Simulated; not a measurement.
```yaml
crystal:
  periodic: [false, false, false]
  atoms:
    - {symbol: Ge, position_ang: [-1.299123, 2.854708, -0.537208]}
    - {symbol: Ge, position_ang: [0.307557, 0.024355, -2.397582]}
    - {symbol: Ge, position_ang: [-2.276780, 1.060176, 1.291471]}
    - {symbol: Ge, position_ang: [2.082002, 0.713743, 1.441394]}
    - {symbol: Ge, position_ang: [-1.073970, -1.190449, 1.230309]}
    - {symbol: Ge, position_ang: [1.252719, 3.062080, -0.345210]}
    - {symbol: Ge, position_ang: [0.709419, -3.319107, -0.233561]}
    - {symbol: S, position_ang: [-1.779531, 0.594417, -1.034103]}
    - {symbol: S, position_ang: [1.124301, -1.494945, 1.630353]}
    - {symbol: S, position_ang: [0.021781, 2.153870, 1.631281]}
    - {symbol: S, position_ang: [-1.654685, -3.114174, 0.482313]}
    - {symbol: S, position_ang: [2.044043, 0.878754, -0.932876]}
    - {symbol: S, position_ang: [0.542277, -2.223429, -2.226560]}
basis:
  gaussian: {orbitals: def2-TZVP, initial_orbitals: start.molden}
hamiltonian: {xc: pbe0, dispersion: d4}
scf: {omitted_lower_state_checks: [starts]}
output: {orbitals: {seedname: orbitals}}
```

The file start.molden holds the orbitals of an earlier run on this structure, at another level or in another basis.

```sh
$ dft run in.yaml --threads 4 --pin off --events-out ev --progress --plain --max-ram 6963MiB
```

Task: Does this run fit into the memory that it is given?

Result: No. It has 558 basis functions, and the program plans for 10 GiB where 7 GiB are given.

Run time: the PBE0-D4/def2-TZVP single point behind this (13 atoms in its input) lasted 38 s of wall time on 4 threads of Arm Neoverse N1. The host was shared, so the time is rough. The program was a development build.
